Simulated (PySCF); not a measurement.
Dipole moment and polarisability of Zr(C5H4SMe)Cl3

Zr(C5H4SMe)Cl3, C6H7Cl3SZr (singlet state).
Structure used (PBE0-D3(BJ)/def2-SVP), in Å, numbered top down from 1:
```
atom  x, y, z in Å
Zr1    0.1346    0.1491   -1.7004
C2    -0.3305   -0.5926    0.6191
S3    -1.9263   -0.1996    1.2164
C4    -1.6649    1.4420    1.9094
C5     0.8623    0.1798    0.6708
C6     1.8657   -0.5188   -0.0483
C7     1.3019   -1.7144   -0.5449
C8    -0.0560   -1.7620   -0.1436
H9    -2.6442    1.7591    2.2918
H10   -1.3376    2.1470    1.1315
H11   -0.9481    1.4139    2.7421
H12    0.9829    1.1456    1.1558
H13    2.8867   -0.1762   -0.2123
H14    1.8111   -2.4549   -1.1608
H15   -0.7739   -2.5441   -0.3849
Cl16   1.8089    0.1387   -3.3534
Cl17  -0.3108    2.4562   -1.3516
Cl18  -1.7180   -0.8519   -2.7588
```

Level: B3LYP/def2-SVPD (PySCF), static field, nuclei fixed, core orbitals frozen in the response. The polarisability tensor in these axes (au):

```
x   169.37  -3.95 -21.59
y    -3.95 157.22   7.99
z   -21.59   7.99 178.99
```

**Question.** Give the principal values, the mean and the anisotropy Δα = √{½[(α1 − α2)² + (α2 − α3)² + (α1 − α3)²]}.

**Answer.** Principal values 151.21, 156.21 and 198.16 au; mean 168.53 au = 24.97 Å³ = 27.79 × 10⁻⁴⁰ C²·m²/J; Δα = 44.66 au (26 % of the mean).

**Question.** What is the dipole moment, and where does it point?

**Answer.** (1.07, -0.82, 4.51) D, 4.70 D in size, pointing from the negative to the positive side. Measured along this direction, the outermost atoms are Cl18 and Cl16 at the negative end and H11 at the positive end.

**Question.** Orientational against electronic polarisability at 400 K (dilute gas, rigid molecules)?

**Answer.** In Gaussian units μ²/3kT = 133.46 Å³ against 24.97 Å³, a ratio of 5.34; the Debye molar polarisation (4π/3)N_A(α + μ²/3kT) is 399.7 cm³/mol, leaving out the vibrational part.

**Question.** Refractivity n − 1 of an ideal gas of it at 298.15 K and 1 atm, from the electronic α?

**Answer.** N = p/kT = 2.4615 × 10¹⁹ cm⁻³, so n − 1 = 2π × N × 24.97 × 10⁻²⁴ cm³ = 3862 × 10⁻⁶ at long wavelengths.

**Question.** Find the Langevin capture rate constant for NO+ (29.998 u) meeting this molecule (305.838 u), k = 2.342 × 10⁻⁹ cm³/s × √(α in Å³ / reduced mass in u).

**Answer.** The reduced mass is 27.32 u, so k = 2.24 × 10⁻⁹ cm³/s. The formula leaves out the permanent dipole, which adds to the capture rate.

**Question.** What depolarisation ratio follows for Rayleigh scattering of linearly polarised light, taking the static tensor?

**Answer.** ρ = 3Δα²/(45ᾱ² + 4Δα²) = 5982.5/(1278048 + 7976.7) = 0.00465.

Isolated species at its PBE0-D3(BJ)/def2-SVP geometry, gas phase. Atoms past krypton carry effective core potentials; spin–orbit coupling is left out.

Timing: the TDDFT B3LYP/def2-SVPD run behind this (18 atoms in its input) took 3.8 min of wall time on one thread of Arm Neoverse V2, with a peak memory of 1.6 GiB. The host was shared, so the time is rough.
